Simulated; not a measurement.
Neutral indium, 49 electrons, occupied as [Kr] 4d9.5 5s2 5p1.5 (fractional occupations, a model configuration). Method: scalar-relativistic Kohn-Sham, PBE, spin-polarised, spherical densities, finite nucleus; open shells are filled with parallel spins first (spin-orbit coupling, left out, can overturn this in heavy ions); Fermi nuclear charge, rms radius 4.6156 fm; computed with a radial shooting solver on a logarithmic mesh with Libxc functionals.

Local quantities along the radius. ELF = 1/(1 + alpha^2) is the electron localisation function; alpha = (tau - tau_W)/tau_unif compares the Pauli kinetic energy density with that of the uniform gas (summed over spins). tau is taken from the large components.

```
   r/bohr * ELF (the largest magnitude, 0.999, reaches the edge; | marks zero)
 0.002508 |                                                      *
 0.002896 |                                                      *
 0.003372 |                                                      *
 0.003894 |                                                      *
 0.004533 |                                                      *
 0.005277 |                                                      *
 0.006094 |                                                      *
 0.007095 |                                                      *
 0.008194 |                                                      *
 0.009539 |                                                      *
   0.0111 |                                                      *
  0.01282 |                                                     *
  0.01493 |                                                     *
  0.01724 |                                                    *
  0.02007 |                                                  *
  0.02337 |                                              *
  0.02699 |                                        *
  0.03142 |                              *
  0.03628 |                     *
  0.04224 |                 *
  0.04917 |                 *
  0.05679 |                      *
  0.06611 |                              *
  0.07635 |                                     *
  0.08889 |                                        *
   0.1035 |                                        *
   0.1195 |                                   *
   0.1391 |                         *
    0.162 |                 *
    0.187 |                 *
   0.2178 |                         *
   0.2515 |                                   *
   0.2928 |                                         *
   0.3408 |                                         *
   0.3936 |                                  *
   0.4582 |                   *
   0.5292 |         *
   0.6161 |              *
   0.7172 |                               *
   0.8283 |                                        *
   0.9643 |                                         *
    1.114 |                                     *
    1.296 |                             *
    1.509 |                   *
    1.743 |              *
    2.029 |              *
    2.343 |                   *
    2.728 |                           *
    3.176 |                                 *
    3.668 |                                 *
     4.27 |                             *
    4.931 |                     *
    5.741 |            *
    6.683 |     *
    7.718 | *
    8.985 |*
    10.38 *
    12.08 *
```

On this mesh the ELF has minima near r = 0.042, 0.16, 0.53, 2.0 bohr, which separate the shells, and maxima near 0.089 (0.75), 0.34 (0.76), 0.96 (0.75), 3.7 (0.63).

The run behind this needed 0.2 s of wall time on one thread of Arm Neoverse V2. The host was shared, so the time is rough.
